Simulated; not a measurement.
Charge is removed step by step from the 6s down level of Es2+, starting from [Xe] 4f14 5d10 5f11 6s(up 1, down 1) 6p6. All-electron calculation, scalar-relativistic Kohn-Sham, SCAN, spin-polarised, spherical densities, finite nucleus; open shells are filled with parallel spins first (spin-orbit coupling, left out, can overturn this in heavy ions); meta-GGA in the generalised Kohn-Sham scheme; Fermi nuclear charge, rms radius 5.85 fm (estimated from 0.836 A^(1/3) + 0.57 fm). Program: a radial shooting solver on a logarithmic mesh with Libxc functionals.

| removed (e) | E - E(0) (eV) | eigenvalue (eV) |
|---|---|---|
| 0 | 0.000 | -71.913 |
| 0.1 | 7.258 | -73.320 |
| 0.2 | 14.652 | -74.768 |
| 0.3 | 22.197 | -76.241 |
| 0.4 | 29.889 | -77.731 |
| 0.5 | 37.728 | -79.234 |
| 0.6 | 45.719 | -80.746 |
| 0.7 | 53.862 | -82.263 |
| 0.8 | 62.155 | -83.781 |
| 0.9 | 70.602 | -85.297 |

The mean slope of the eigenvalue, de/dn, is 14.9 eV per electron.

Timing: 10 timed runs behind this took 0.41 to 0.42 s of wall time each (median 0.41 s), on one thread (processor not recorded).
